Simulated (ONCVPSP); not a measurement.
## Hardness and transferability of assorted potentials

Generated with ld1.x 7.5 (TM, RRKJ, ultrasoft, PAW), atompaw 4.2 or ONCVPSP 4.0.1. The cutoff is in Ry: for ld1.x and atompaw files where the sum of valence levels is converged to 10 mRy in a Bessel basis, for ONCV files where the hardest occupied wave has 1 mHa per electron of residual kinetic energy. The error is the largest all-electron minus pseudo excitation energy over each file’s own four to seven test configurations (ionisations up to +4, promotions, holes and added fractions of an electron), all of which were solved. The labels leave out finer settings (local radius, basis sizes, second energies), which also bear on the numbers. Spin-polarised tests are not counted. The rows are a selection from randomly drawn settings: files with unsolved tests, undetermined cutoffs or missed reference levels are left out.

A true bound ghost makes a file unfit for plane-wave use even where its test errors are small: the radial tests pick states by their node count and pass the ghost by.

| element | potential | cutoff (Ry) | largest error (meV) | bound ghosts |
| --- | --- | --- | --- | --- |
| F | ONCV, PBEsol, scalar-relativistic, rc 0.70/1.65 (sp), local smoothed, core correction yes, reference 2s2 2p4, qcut 10.9/8.2, projectors 1/2 | 108 | +4027 | none |
| Nb | ONCV, PBE, scalar-relativistic, rc 1.20/1.25/1.90 (spd), local smoothed, core correction yes, reference 4s2 4p6 4d3, qcut 5.1/7.3/5.4, projectors 1/2/2 | 155 | +884 | none |
| Gd | ONCV, LDA (Perdew-Zunger), scalar-relativistic, rc 2.40/2.30/3.70 (spd), local smoothed, core correction yes, reference 5s2 5p6 5d1 6s1, qcut 6.3/7/4.1, projectors 2/3/2 | 24 | -174 | none |
| Os | ONCV, LDA (Perdew-Wang 92), scalar-relativistic, rc 1.45/1.80/1.45 (spd), local d, core correction yes, reference 5s2 5p6 5d6 6s1, qcut 7.2/6.1/7.5, projectors 2/3/0 | 43 | -9.5 | none |
| Fr | ONCV, LDA (Perdew-Wang 92), scalar-relativistic, rc 2.45/3.20/2.60 (spd), local smoothed, core correction yes, reference 6s2 6p6 7s0.5 7p0.5, qcut 4.3/4.9/4.2, projectors 2/2/2 | 15 | -0.3 | s |
| Ra | ONCV, BLYP, scalar-relativistic, rc 2.95/2.30/2.30 (spd), local d, core correction yes, reference 6s2 6p6 7s2, qcut 5.2/2.9/4.7, projectors 2/2/0 | 77 | -6.1 | none |

Task: Fill in the row for At: ONCV, PW91, scalar-relativistic, rc 1.55/2.30/1.85 (spd), local smoothed, core correction yes, reference 5d10 6s2 6p4.75, qcut 3.5/4/7, projectors 2/3/2.

Result: cutoff 51 Ry, largest error -61 meV, bound ghosts: s.

Task: Fill in the row for Ba: ONCV, PBE, scalar-relativistic, rc 2.45/2.55/2.45 (spd), local smoothed, core correction yes, reference 5s2 5p6 6s2, qcut 5.7/6.8/3.6, projectors 2/2/2.

Result: cutoff 22 Ry, largest error -24 meV, bound ghosts: none.

Timing: 8 timed runs behind this took 2.5 to 9.2 s of wall time each (median 4.9 s), on one thread (processor not recorded). Launch command of the longest: `oncvpsp.x < At.dat > At.out`.
